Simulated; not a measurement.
Results of a calculation; reference values are marked as such.
Species: Th3+. Configuration: [Rn] 5f1.

Code: a radial shooting solver on a logarithmic mesh with Libxc functionals. Model: Dirac Kohn-Sham, PBE, spin-unpolarised, spherical densities, finite nucleus; open shells fill j = l - 1/2 first; Fermi nuclear charge, rms radius 5.7848 fm.

Energy parts (eV):
part                       energy
total                  -721668.08
kinetic                 872673.77
electron-nucleus      -1850444.55
Hartree                 268591.43
exchange-correlation    -12488.73

Orbitals (lengths in bohr, moments of r in powers of bohr):
\begin{tabular}{lrrr}
orbital & occ. & eigenvalue (eV) & <r> \\ \hline
1s1/2 & 2 & -109682.4 & 0.01411 \\
2s1/2 & 2 & -20333.00 & 0.05847 \\
2p1/2 & 2 & -19611.08 & 0.04746 \\
2p3/2 & 4 & -16178.46 & 0.05741 \\
3s1/2 & 2 & -5108.091 & 0.1521 \\
3p1/2 & 2 & -4776.047 & 0.1430 \\
3p3/2 & 4 & -3989.887 & 0.1610 \\
3d3/2 & 4 & -3453.046 & 0.1390 \\
3d5/2 & 6 & -3291.675 & 0.1443 \\
4s1/2 & 2 & -1297.015 & 0.3316 \\
4p1/2 & 2 & -1147.668 & 0.3303 \\
4p3/2 & 4 & -945.0842 & 0.3663 \\
4d3/2 & 4 & -704.1576 & 0.3643 \\
4d5/2 & 6 & -666.6755 & 0.3752 \\
4f5/2 & 6 & -350.6678 & 0.3676 \\
4f7/2 & 8 & -341.1137 & 0.3732 \\
5s1/2 & 2 & -299.0529 & 0.6987 \\
5p1/2 & 2 & -242.1248 & 0.7294 \\
5p3/2 & 4 & -195.8198 & 0.8088 \\
5d3/2 & 4 & -112.3261 & 0.9168 \\
5d5/2 & 6 & -105.5470 & 0.9456 \\
6s1/2 & 2 & -64.7183 & 1.548 \\
6p1/2 & 2 & -48.4852 & 1.724 \\
6p3/2 & 4 & -40.7580 & 1.932 \\
5f5/2 & 1 & -22.8244 & 1.569 \\
5f7/2 & 0 & -22.1921 & 1.605 \\
\end{tabular}

The highest occupied level is 5f5/2 at -22.824 eV. The electron density at the nucleus is 5.216e+06 e/bohr^3. The density falls to 0.001 e/bohr^3 at r = 3.68 bohr.

The run behind this took 0.18 s of wall time on one thread (processor not recorded).
